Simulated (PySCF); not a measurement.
A mixed set of molecules.

All values: CAM-B3LYP/def2-SVPD (PySCF) at PBE0-D3(BJ)/def2-SVP geometries, gas phase, one conformer each. Core orbitals are frozen in the response; Δα² is half the sum of the squared differences of the principal polarisabilities. The calculation is non-relativistic, for germanium too.

(1) Rank by HOMO–LUMO gap, lowest first.
A. `[SiH3]O[SiH](O[SiH3])O[SiH2]P`
B. `[SiH3]CC([SiH3])[SiH3]`
C. `O=CC1COBOC1`
D. `O[SiH2]O[SiH](O[SiH3])O[SiH3]`
E. `C#[C][GeH2][NH]C(C)=O`

(2) Rank by mean static polarisability, highest first.
A. `O[SiH2]O[SiH](O[SiH3])O[SiH3]`
B. `C#[C][GeH2][NH]C(C)=O`
C. `[SiH3]CC([SiH3])[SiH3]`
D. `O=CC1COBOC1`
E. `[SiH2](P)O[SiH](O[SiH3])O[SiH3]`

(3) Rank by vertical ionisation energy (ΔSCF), highest first.
A. `[SiH3]O[SiH](O[SiH3])O[SiH2]P`
B. `O[SiH2]O[SiH](O[SiH3])O[SiH3]`
C. `C1C(COBO1)C=O`

Answers

(1) C (9.16 eV), A (9.41 eV), E (9.65 eV), B (10.11 eV), D (10.70 eV).

(2) E (20.32 Å³), A (16.37 Å³), C (16.07 Å³), B (12.66 Å³), D (10.02 Å³).

(3) B (10.79 eV), C (10.43 eV), A (9.74 eV).

All values together:

| SMILES | formula | μ (D) | HOMO (eV) | LUMO (eV) | α (Å³) | Δα (Å³) | electrons | α per electron (Å³) | ΔSCF removal energy (eV) |
| --- | --- | --- | --- | --- | --- | --- | --- | --- | --- |
| O=CC1COBOC1 | C4H7BO3 | 1.83 | -9.48 | -0.33 | 10.02 | 3.24 | 60 | 0.167 | 10.43 |
| [SiH3]CC([SiH3])[SiH3] | C2H12Si3 | 0.48 | -9.26 | 0.85 | 16.07 | 3.91 | 66 | 0.243 | 9.83 |
| [SiH3]O[SiH](O[SiH3])O[SiH2]P | H11O3PSi4 | 1.46 | -8.89 | 0.53 | 20.32 | 4.74 | 106 | 0.192 | 9.74 |
| O[SiH2]O[SiH](O[SiH3])O[SiH3] | H10O4Si4 | 0.81 | -10.12 | 0.57 | 16.37 | 1.77 | 98 | 0.167 | 10.79 |
| C#[C][GeH2][NH]C(C)=O | C4H7GeNO | 3.35 | -9.02 | 0.63 | 12.66 | 3.54 | 78 | 0.162 | 9.73 |

Conformers: `[O:1]=[CH:2][CH:3]1[CH2:4][O:5][BH:6][O:7][CH2:8]1` with O1–C2–C3–C4 132°, C2–C3–C4–O5 172°, C3–C4–O5–B6 -27°, C4–O5–B6–O7 -1°, O5–B6–O7–C8 0°; `[SiH3:1][CH2:2][CH:3]([SiH3:4])[SiH3:5]` with Si1–C2–C3–Si4 68°; `[SiH3:1][O:2][SiH:3]([O:4][SiH3:5])[O:6][SiH2:7][PH2:8]` with Si1–O2–Si3–O4 54°, O2–Si3–O4–Si5 -46°, O2–Si3–O6–Si7 43°, Si3–O6–Si7–P8 -164°, O6–Si7–P8–H -174° and -80°; `[OH:1][SiH2:2][O:3][SiH:4]([O:5][SiH3:6])[O:7][SiH3:8]` with H–O1–Si2–O3 -69°, O1–Si2–O3–Si4 -36°, Si2–O3–Si4–O5 -87°, O3–Si4–O5–Si6 65°, O3–Si4–O7–Si8 -69°; `[CH:1]#[C:2][GeH2:3][NH:4][C:5]([CH3:6])=[O:7]` with C2–Ge3–N4–C5 69°, Ge3–N4–C5–C6 -179°.

Task: By how much does the ΔSCF value exceed −ε(HOMO) over the species that have both?

Result: By 0.57 to 0.95 eV, 0.75 eV on average, over 5 species.

Run times: 5 timed runs behind this (TDDFT CAM-B3LYP/def2-SVPD; inputs of 14 to 19 atoms) took 2.2 to 18 min of wall time each (median 9.3 min), on one thread of various Arm Neoverse and Intel Xeon processors. The hosts were shared with other jobs, which can slow a run.
